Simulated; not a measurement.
Reaction (formal hydrolysis of a B–Cl bond): `COB(S)Cl` + H₂O → `COB(O)S` + HCl

Calculated with an electronic-structure code (gas phase, PBE0-D4/def2-TZVP geometries, no zero-point term in ΔE). CCSD(T)/CBS is frozen-core, at the limit of the def2 triple- and quadruple-zeta sets. Functionals use def2-TZVPP. B3LYP here is the variant with VWN-RPA as its local correlation; programs differ in this. One conformer a species, not always the lowest.

| level | ΔE (kJ/mol) | difference from CCSD(T)/CBS |
| --- | --- | --- |
| PBE-D4 | -30.9 | 3.5 |
| r2SCAN-D4 | -36.4 | -2.0 |
| PBE0-D4 | -33.8 | 0.6 |
| B3LYP-D4 | -37.7 | -3.3 |
| ωB97X-V | -38.2 | -3.8 |
| ωB97M-V | -38.1 | -3.7 |
| B2PLYP | -38.3 | -3.9 |
| PBE | -32.6 | 1.8 |
| r2SCAN | -36.8 | -2.4 |
| PBE0 | -35.3 | -0.9 |
| B3LYP | -40.6 | -6.2 |
| HF/def2-TZVPP | -49.0 | -14.6 |
| MP2/def2-TZVPP | -32.3 | 2.1 |
| SCS-MP2/def2-TZVPP | -36.0 | -1.6 |
| CCSD/def2-TZVPP | -41.1 | -6.7 |
| CCSD(T)/def2-TZVPP | -38.4 | -4.0 |
| HF/def2-QZVPP | -49.1 | -14.7 |
| MP2/def2-QZVPP | -29.6 | 4.8 |
| SCS-MP2/def2-QZVPP | -33.6 | 0.8 |
| CCSD/def2-QZVPP | -39.3 | -4.9 |
| CCSD(T)/def2-QZVPP | -36.1 | -1.7 |
| HF/CBS(def2) | -49.1 | -14.7 |
| MP2/CBS(def2) | -27.6 | 6.8 |
| CCSD/CBS(def2) | -37.8 | -3.4 |
| CCSD(T)/CBS | -34.4 | 0 |

Largest T1 diagnostic among the species: 0.012.

In def2-TZVPP, CCSD(T) changes the Hartree–Fock value by +10.6 kJ/mol (the triples alone add +2.7 kJ/mol) and MP2 changes it by +16.7 kJ/mol.

CCSD(T)/CBS has its own doubt, a few kJ/mol and more with outer-core shells, so smaller differences from it don't rank the levels.

Wall-clock times of runs on species here (2 to 10 atoms): B97M-V/def2-TZVPP single point (2 runs), 0.55 to 0.7 s each on 2 threads; PBE0-D4/def2-TZVP relaxation (4 runs), 0.65 to 79 s each on 2 threads, plus one NVIDIA H100 GPU for 2 of the runs. The processor was AMD EPYC 7R13 (where recorded). Some hosts and some GPUs were shared, so the times are rough. The program was a development build.
